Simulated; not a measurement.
# One step, several reactants

Four-centre ligand exchange: in every member these bonds form or tighten: H–Si, O–Si; these break or loosen: H–O, Si–Si. Only the spectator groups change.

Gas-phase electronic energies, without zero-point energy, by CCSD(T) at an estimated basis limit (MP2 extrapolated from triple and quadruple zeta, plus CCSD(T) − MP2 in triple zeta); the program, def2-TZVPP and QZVPP, frozen cores, on PBE0-D4/def2-TZVP structures. Extrapolation: Hartree–Fock as exp(−7.88 √X), correlation as X^−2.97. All energies, in kJ/mol, count from the separated reactants, without counterpoise correction; the start and end structures are the complexes reached by relaxing down from the saddle, and deeper ones may exist. Brackets give SMILES, or, where every atom is bracketed, only which atoms are joined. Steps whose reference was doubtful or whose search ended elsewhere are left out.

| reactants | products | start structure | saddle | end structure | saddle by PBE0-D4/TZ |
| --- | --- | --- | --- | --- | --- |
| Si₂H₃Cl₃ ([SiH3][Si]([Cl])([Cl])[Cl]) + H₂O | SiHCl₃O ([OH][Si]([Cl])([Cl])[Cl]) + SiH₄ | -17.3 | 182.2 | -107.3 | 161.0 |
| Si₂H₆O ([OH][SiH2][SiH3]) + H₂O | SiH₄O₂ ([OH][SiH2][OH]) + SiH₄ | -22.1 | ? | -118.0 | 124.7 |
| Si₂H₆ ([SiH3][SiH3]) + SiH₄O ([OH][SiH3]) | Si₂H₆O ([SiH3][O][SiH3]) + SiH₄ | -11.0 | 165.6 | -110.6 | 148.1 |
| Si₂H₆ ([SiH3][SiH3]) + CH₄O ([CH3][OH]) | CH₆OSi ([CH3][O][SiH3]) + SiH₄ | -14.3 | 154.0 | -95.5 | 138.3 |
| Si₄H₉F ([F][Si]([SiH3])([SiH3])[SiH3]) + H₂O | Si₃H₇OF ([OH][Si]([F])([SiH3])[SiH3]) + SiH₄ | -17.8 | 138.4 | -104.0 | 115.8 |

Task: Fit a straight line of the saddle against the PBE0-D4 saddle to the 4 complete rows, and use it to predict the missing value.

Result: Means: x̄ = 140.8, ȳ = 160.0. Σ(x − x̄)(y − ȳ) = 1044 and Σ(x − x̄)² = 1093, so the slope is 0.956 (correlation 0.99). For x = 124.7: y = 160.0 + 0.956 × (124.7 − (140.8)) = 144.6 kJ/mol. The calculation gives 146.2 kJ/mol, so the line misses by 1.6 kJ/mol.

Above its own start structure that saddle lies 168.2 kJ/mol.

Task: With the table complete, does the saddle's height follow the energy of the end structure?

Result: Hardly: the correlation over these 5 members is only -0.02.

Task: How do the PBE0-D4 saddles lie against the coupled-cluster estimate?

Result: All lower, by 15.6 to 22.5 kJ/mol.

No T1 diagnostic of these runs exceeds 0.015.

For scale, one of the runs: CCSD(T)/def2-TZVPP, 384 basis functions, launched by `dft run in.yaml --threads 4 --pin off --events-out ev --progress --plain --max-ram 41984MiB --backend cuda --devices 0, --max-vram 37GiB`. Hardware: 4 CPU threads of an AMD EPYC 7R13 and a share of one NVIDIA H100, shared host. Wall time 9.5 s; peak host memory 0.89 GiB.
